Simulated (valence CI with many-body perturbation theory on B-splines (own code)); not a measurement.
Es LXVIII: electric-dipole lines

Calculated by configuration interaction combined with many-body perturbation theory (CI+MBPT): four valence electrons over a frozen Dirac-Fock core [Ar] 3d10, a basis of 11 s, 11 p, 10 d, 8 f, 5 g, 2 h functions for each j, with the one-electron correlation potential Σ1 (screened to all orders), the two-electron term Σ2, the three-electron term Σ3, Breit, model QED; selected single and double excitations, second order for the rest, scaled by the run's own slope (own B-spline code, finite nucleus).

No measured spectrum was set against this ion. As an estimate, large intervals hold to a few tenths of a per cent, small ones and those within an open d or f shell to about a per cent. Among the levels kept, up to 540 cm⁻¹ of a level comes from second order outside the variational space, and about a tenth of that is noise between levels of different J, which matters for small intervals.

Lines 51 to 100 of 550 in falling wavelength, among levels below 134.57 Ry, chosen from the strongest by gf and those to the six lowest levels. Wavelengths and rates use the calculated energies. Electric multipoles are in the length gauge, E1 and E2 with the static RPA response of the core. Weak lines are less certain than strong ones. Lines between different terms over intervals too small for the method are left out, as are lines whose strength nearly cancels. Where a level lies close to another of its J and parity, the split of strength between their lines is uncertain. The highest levels of a list are the least certain.

Levels are named by their leading jj configuration (3d3/2^4 stands for four electrons in 3d with j = 3/2), which in mixed levels can hold well under half, so a name can repeat and another be missing. Letters in brackets count levels of one name in rising energy.

```tsv
λ vac (Å)	Upper	Lower	A (s⁻¹)	log gf	Branch %
68.29	(4s 4p1/2 4p3/2 4d5/2) J=2 [e]	(4s^2 4p3/2 4d5/2) J=3	6.18e+10	-0.67	0.7
67.92	(4p1/2^2 4p3/2 4d5/2) J=3	(4s 4p1/2 4p3/2 4d5/2) J=4 [c]	5.49e+10	-0.58	1.1
67.91	(4p1/2^2 4p3/2 4d5/2) J=2	(4s 4p1/2 4p3/2 4d5/2) J=3 [b]	5.89e+10	-0.69	1.1
67.91	(4s 4p1/2 4p3/2 4f7/2) J=4 [d]	(4s^2 4p3/2 4f7/2) J=5	5.91e+10	-0.43	0.7
67.64	(4s 4p1/2 4p3/2 4f5/2) J=3 [d]	(4s^2 4p3/2 4f5/2) J=4	4.00e+10	-0.72	0.5
67.23	(4s 4p1/2^2 4p3/2) J=1	(4s^2 4p1/2 4p3/2) J=2	9.81e+10	-0.70	2.1
66.53	(4p1/2 4p3/2^3) J=1	(4s 4p3/2^3) J=2	9.56e+10	-0.72	0.6
66.48	(4s 4p1/2 4p3/2^2) J=2 [b]	(4s^2 4p3/2^2) J=2	5.76e+10	-0.72	0.7
66.22	(4p1/2 4p3/2^3) J=2	(4s 4p3/2^3) J=2	5.49e+10	-0.74	0.4
66.17	(4s 4p1/2 4p3/2 4d5/2) J=3 [c]	(4s^2 4p3/2 4d5/2) J=4	6.16e+10	-0.55	0.8
65.58	(4p1/2^2 4p3/2 4d5/2) J=2	(4s 4p1/2 4p3/2 4d5/2) J=3 [a]	4.79e+10	-0.81	0.9
65.32	(4p1/2^2 4p3/2^2) J=2	(4s 4p1/2 4p3/2^2) J=3	1.17e+11	-0.43	1.7
65.23	(4s 4p1/2 4p3/2 4d5/2) J=4 [c]	(4s^2 4p3/2 4d5/2) J=4	2.74e+10	-0.80	0.5
65.08	(4p1/2^2 4p3/2 4d5/2) J=4	(4s 4p1/2 4p3/2 4d5/2) J=5	1.17e+11	-0.18	3.1
65.04	(4s 4p1/2^2 4p3/2) J=1	(4s^2 4p1/2 4p3/2) J=1	2.90e+10	-1.26	0.6
64.97	(4s 4p1/2 4p3/2 4d3/2) J=2 [d]	(4s^2 4p3/2 4d3/2) J=3	7.02e+10	-0.65	0.4
64.59	(4p1/2^2 4p3/2 4d5/2) J=3	(4s 4p1/2 4p3/2 4d5/2) J=4 [b]	5.34e+10	-0.63	1.1
64.28	(4p1/2^2 4p3/2 4d3/2) J=3	(4s 4p1/2 4p3/2 4d3/2) J=4	1.34e+11	-0.24	2.3
63.56	(4p1/2^2 4p3/2 4d3/2) J=2	(4s 4p1/2 4p3/2 4d3/2) J=3 [a]	9.08e+10	-0.56	3.0
60.10	(4p1/2^2 4p3/2 4d5/2) J=4	(4s 4p1/2 4p3/2 4d5/2) J=4 [a]	4.61e+10	-0.65	1.2
55.19	(4s 4p1/2^2 4d3/2) J=1	(4s 4p1/2^2 4p3/2) J=1	5.45e+10	-1.13	37.0
53.70	(4s 4p1/2^2 4d3/2) J=2	(4s 4p1/2^2 4p3/2) J=1	9.75e+09	-1.68	6.6
52.11	(4s^2 4p1/2 4d3/2) J=2	(4s^2 4p1/2 4p3/2) J=2	4.74e+10	-1.02	93.7
51.83	(4s 4p1/2 4d3/2 4d5/2) J=4 [b]	(4s 4p1/2 4p3/2 4d5/2) J=4 [b]	4.81e+10	-0.76	3.2
50.78	(4s^2 4p1/2 4d3/2) J=2	(4s^2 4p1/2 4p3/2) J=1	3.21e+09	-2.21	6.3
50.38	(4s 4p1/2^2 4d3/2) J=1	(4s 4p1/2^2 4p3/2) J=2	1.61e+10	-1.73	11.0
49.14	(4s 4p1/2^2 4d3/2) J=2	(4s 4p1/2^2 4p3/2) J=2	6.06e+10	-0.96	40.8
48.85	(4s 4p1/2 4d3/2 4d5/2) J=5	(4s 4p1/2 4p3/2 4d5/2) J=5	6.73e+10	-0.58	22.2
45.29	(4s^2 4p1/2 4d3/2) J=1	(4s^2 4p1/2 4p3/2) J=1	3.56e+10	-1.48	0.2
45.17	(4s 4p1/2^2 4d5/2) J=3	(4s^2 4p1/2 4d3/2) J=2	2.09e+08	-3.35	0.0
44.11	(4s 4p1/2 4p3/2 4f7/2) J=3 [c]	(4s 4p1/2 4p3/2 4d5/2) J=2 [e]	1.27e+11	-0.59	1.9
44.05	(4s^2 4p3/2 4f7/2) J=3	(4s^2 4p3/2 4d5/2) J=3	7.96e+10	-0.79	13.2
44.04	(4s^2 4p3/2^2) J=2	(4s 4p1/2^2 4p3/2) J=1	4.28e+08	-3.21	16.2
43.90	(4s^2 4d3/2 4f7/2) J=4	(4s^2 4p3/2 4f5/2) J=3	7.22e+10	-0.73	0.6
43.83	(4s 4p1/2 4p3/2 4f7/2) J=4 [c]	(4s 4p1/2 4p3/2 4d5/2) J=3 [d]	1.19e+11	-0.51	2.3
43.76	(4s^2 4p3/2 4f7/2) J=4	(4s^2 4p3/2 4d5/2) J=3	1.38e+11	-0.45	9.1
43.73	(4s 4p1/2 4p3/2 4f7/2) J=1	(4s 4p1/2 4p3/2 4d5/2) J=0	1.69e+11	-0.84	18.4
43.24	(4s 4p1/2^2 4d5/2) J=2	(4s^2 4p1/2 4d3/2) J=2	1.87e+09	-2.58	0.2
43.07	(4s^2 4p3/2 4f7/2) J=2	(4s^2 4p3/2 4d5/2) J=1	2.85e+11	-0.40	37.6
42.84	(4s 4p1/2 4p3/2 4f5/2) J=4 [c]	(4s 4p1/2 4p3/2 4d5/2) J=3 [a]	7.56e+10	-0.73	2.1
42.83	(4s 4p1/2 4p3/2 4f7/2) J=2 [b]	(4s 4p1/2 4p3/2 4d5/2) J=1 [b]	1.89e+11	-0.59	13.0
42.75	(4s 4p1/2 4p3/2 4f7/2) J=3 [b]	(4s 4p1/2 4p3/2 4d5/2) J=2 [c]	1.13e+11	-0.66	3.7
42.68	(4s 4p1/2 4p3/2 4f7/2) J=5 [b]	(4s 4p1/2 4p3/2 4d5/2) J=4 [b]	1.44e+11	-0.36	20.5
42.66	(4s 4p1/2 4p3/2 4f7/2) J=4 [b]	(4s 4p1/2 4p3/2 4d5/2) J=4 [b]	9.04e+10	-0.65	5.8
42.65	(4s 4p1/2^2 4f7/2) J=3	(4s 4p1/2^2 4d5/2) J=2	4.39e+11	-0.08	75.6
42.65	(4s 4p1/2 4p3/2 4f7/2) J=2 [c]	(4s 4p1/2 4p3/2 4d5/2) J=1 [c]	1.91e+11	-0.58	3.4
42.49	(4s 4p1/2 4p3/2 4f7/2) J=2 [a]	(4s 4p1/2 4p3/2 4d5/2) J=1 [a]	2.78e+11	-0.42	9.1
42.44	(4s 4p1/2 4p3/2 4f5/2) J=4 [d]	(4s 4p1/2 4p3/2 4d5/2) J=3 [a]	6.68e+10	-0.79	1.4
42.38	(4s 4p1/2 4p3/2 4f7/2) J=3 [d]	(4s 4p1/2 4p3/2 4d5/2) J=2 [d]	2.02e+11	-0.42	2.5
42.15	(4s^2 4p1/2 4f7/2) J=4	(4s^2 4p1/2 4d5/2) J=3	4.46e+11	0.03	99.9
```

Run time: the calculation behind this took 2.6 min of wall time on one thread of Arm Neoverse V2. The host was shared with other jobs, which can slow a run.
